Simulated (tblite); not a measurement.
Compound: C3H12Si4.
Atom-mapped SMILES: `[SiH3:1][SiH:2]([SiH3:3])[SiH2:4][CH:5]1[CH:6]=[CH:7]1` (hydrogens: H8, H9, H10 on Si1; H11 on Si2; H12, H13, H14 on Si3; H15, H16 on Si4; H17 on C5; H18 on C6; H19 on C7)

Computed with GFN2-xTB (tblite), gas phase: L-BFGS steps from a force-field or distance-geometry start until the largest atomic force falls under 0.01 eV/Å.

Step 22: E = -525.3143 eV
```
atom  x, y, z in Å  |  force x, y, z in eV/Å
Si1    -0.9466    1.7142   -1.1401   -0.024  -0.038   0.022
Si2    -0.8094   -0.5225   -0.4928    0.029   0.013  -0.046
Si3    -2.9414   -1.2779    0.0446    0.026   0.008  -0.022
Si4     0.6723   -0.8817    1.2670    0.016  -0.001   0.024
C5      2.4187   -0.3074    0.8297    0.034  -0.063  -0.029
C6      2.6431    1.0874    0.2917   -0.021   0.010   0.025
C7      2.7853    0.1325   -0.5689   -0.025   0.047  -0.055
H8     -0.9747    2.5512    0.0641    0.022   0.030  -0.019
H9      0.1214    2.2461   -1.9897    0.020  -0.041   0.026
H10    -2.1971    1.9910   -1.8551    0.013   0.011  -0.005
H11    -0.3140   -1.2913   -1.6635   -0.027   0.014   0.032
H12    -2.9845   -2.5737    0.7242    0.012  -0.003   0.021
H13    -3.8555   -1.3998   -1.0911   -0.013   0.007  -0.031
H14    -3.5349   -0.2915    0.9510   -0.060  -0.035   0.028
H15     0.2410   -0.0827    2.4251   -0.011  -0.004   0.050
H16     0.7815   -2.2602    1.7701    0.001   0.018  -0.047
H17     3.2353   -0.7331    1.4161   -0.026   0.018   0.059
H18     2.6314    2.1146    0.5579    0.042   0.017  -0.032
H19     3.0182   -0.2059   -1.5478   -0.008  -0.009  -0.003
```

Step 23: E = -525.3156 eV
```
atom  x, y, z in Å  |  force x, y, z in eV/Å
Si1    -0.9460    1.7154   -1.1404   -0.015  -0.031   0.019
Si2    -0.8119   -0.5191   -0.4900    0.049  -0.017  -0.048
Si3    -2.9430   -1.2787    0.0438    0.016   0.007  -0.021
Si4     0.6724   -0.8796    1.2702   -0.014  -0.008   0.026
C5      2.4175   -0.3068    0.8294    0.010  -0.004  -0.041
C6      2.6455    1.0886    0.2897   -0.032  -0.035   0.030
C7      2.7848    0.1306   -0.5686   -0.030   0.100  -0.035
H8     -0.9708    2.5542    0.0623    0.016   0.033  -0.014
H9      0.1238    2.2448   -1.9892    0.023  -0.042   0.022
H10    -2.1941    1.9932   -1.8581    0.005   0.014  -0.004
H11    -0.3167   -1.2914   -1.6606   -0.033   0.027   0.050
H12    -2.9847   -2.5748    0.7222    0.016  -0.010   0.023
H13    -3.8580   -1.4027   -1.0913   -0.008   0.010  -0.031
H14    -3.5415   -0.2971    0.9517   -0.059  -0.027   0.029
H15     0.2394   -0.0839    2.4323    0.004  -0.026   0.025
H16     0.7892   -2.2618    1.7644   -0.011   0.037  -0.043
H17     3.2323   -0.7312    1.4157    0.020  -0.010   0.090
H18     2.6359    2.1158    0.5562    0.043   0.011  -0.037
H19     3.0161   -0.2062   -1.5472    0.000  -0.031  -0.037
```

Step 24: E = -525.3174 eV
```
atom  x, y, z in Å  |  force x, y, z in eV/Å
Si1    -0.9454    1.7162   -1.1403    0.001  -0.008   0.009
Si2    -0.8144   -0.5148   -0.4866    0.057  -0.046  -0.022
Si3    -2.9447   -1.2795    0.0423   -0.007   0.004  -0.013
Si4     0.6721   -0.8764    1.2747   -0.044  -0.007   0.018
C5      2.4161   -0.3062    0.8284   -0.018   0.066  -0.041
C6      2.6478    1.0899    0.2877   -0.037  -0.073   0.028
C7      2.7837    0.1297   -0.5690   -0.033   0.131  -0.007
H8     -0.9652    2.5587    0.0597    0.007   0.034  -0.010
H9      0.1276    2.2414   -1.9878    0.024  -0.044   0.018
H10    -2.1900    1.9963   -1.8621   -0.004   0.016  -0.003
H11    -0.3211   -1.2907   -1.6556   -0.028   0.030   0.048
H12    -2.9843   -2.5763    0.7198    0.021  -0.012   0.019
H13    -3.8612   -1.4063   -1.0923    0.004   0.013  -0.025
H14    -3.5518   -0.3053    0.9532   -0.051  -0.024   0.022
H15     0.2372   -0.0858    2.4425    0.023  -0.052  -0.007
H16     0.7994   -2.2631    1.7553   -0.027   0.049  -0.032
H17     3.2282   -0.7289    1.4166    0.063  -0.034   0.105
H18     2.6429    2.1175    0.5532    0.040   0.002  -0.038
H19     3.0132   -0.2072   -1.5471    0.008  -0.045  -0.069
```

Step 25: E = -525.3194 eV
```
atom  x, y, z in Å  |  force x, y, z in eV/Å
Si1    -0.9447    1.7167   -1.1396    0.018   0.023  -0.002
Si2    -0.8164   -0.5102   -0.4827    0.041  -0.059   0.025
Si3    -2.9465   -1.2801    0.0404   -0.037  -0.002   0.005
Si4     0.6710   -0.8720    1.2802   -0.051  -0.003  -0.004
C5      2.4142   -0.3049    0.8271   -0.032   0.112  -0.019
C6      2.6490    1.0912    0.2861   -0.028  -0.078   0.020
C7      2.7822    0.1305   -0.5706   -0.033   0.115   0.013
H8     -0.9584    2.5646    0.0564   -0.003   0.032  -0.006
H9      0.1328    2.2354   -1.9854    0.024  -0.045   0.012
H10    -2.1851    1.9998   -1.8667   -0.010   0.017   0.000
H11    -0.3271   -1.2891   -1.6486   -0.011   0.016   0.024
H12    -2.9828   -2.5780    0.7171    0.026  -0.008   0.010
H13    -3.8642   -1.4101   -1.0942    0.019   0.016  -0.017
H14    -3.5651   -0.3157    0.9554   -0.036  -0.024   0.008
H15     0.2349   -0.0888    2.4546    0.040  -0.075  -0.035
H16     0.8109   -2.2633    1.7427   -0.045   0.047  -0.012
H17     3.2237   -0.7271    1.4192    0.078  -0.036   0.087
H18     2.6519    2.1197    0.5489    0.032  -0.005  -0.032
H19     3.0099   -0.2092   -1.5479    0.009  -0.044  -0.076
```

**Question.** Estimate the geometry and energy of step 26. (The exact step hangs on the optimiser's Hessian estimate; all steps are aligned on step 25, rigid shifts and turns removed.)

**Answer.** E = -525.3211 eV, largest force 0.107 eV/Å
```
atom  x, y, z in Å  |  force x, y, z in eV/Å
Si1    -0.9440    1.7169   -1.1387    0.024   0.040  -0.008
Si2    -0.8174   -0.5074   -0.4788    0.003  -0.046   0.062
Si3    -2.9483   -1.2803    0.0389   -0.053  -0.009   0.022
Si4     0.6691   -0.8680    1.2844   -0.027   0.003  -0.030
C5      2.4123   -0.3026    0.8263   -0.022   0.103   0.016
C6      2.6488    1.0919    0.2855   -0.006  -0.038   0.006
C7      2.7806    0.1327   -0.5727   -0.030   0.052   0.012
H8     -0.9529    2.5700    0.0536   -0.011   0.029  -0.004
H9      0.1379    2.2283   -1.9828    0.027  -0.042   0.004
H10    -2.1813    2.0027   -1.8702   -0.009   0.017   0.005
H11    -0.3325   -1.2872   -1.6422    0.010  -0.006  -0.010
H12    -2.9804   -2.5793    0.7151    0.027  -0.004   0.001
H13    -3.8656   -1.4125   -1.0963    0.029   0.017  -0.011
H14    -3.5770   -0.3248    0.9575   -0.023  -0.022  -0.004
H15     0.2337   -0.0923    2.4642    0.045  -0.081  -0.043
H16     0.8194   -2.2622    1.7309   -0.058   0.029   0.009
H17     3.2206   -0.7262    1.4226    0.051  -0.012   0.040
H18     2.6601    2.1213    0.5445    0.021  -0.004  -0.021
H19     3.0071   -0.2117   -1.5495    0.001  -0.024  -0.048
```

The energy changes by -0.0017 eV. The first-order estimate −F·Δx gives -0.0025 eV and the mean of the old and new forces, exact on a quadratic surface, -0.0017 eV. The step makes an angle of 75° with the force vector and moves no atom by more than 0.015 Å.

What follows is the cost of the whole relaxation. On Arm Neoverse V1, one thread, no GPU, on a shared host, this took 1.6 s.
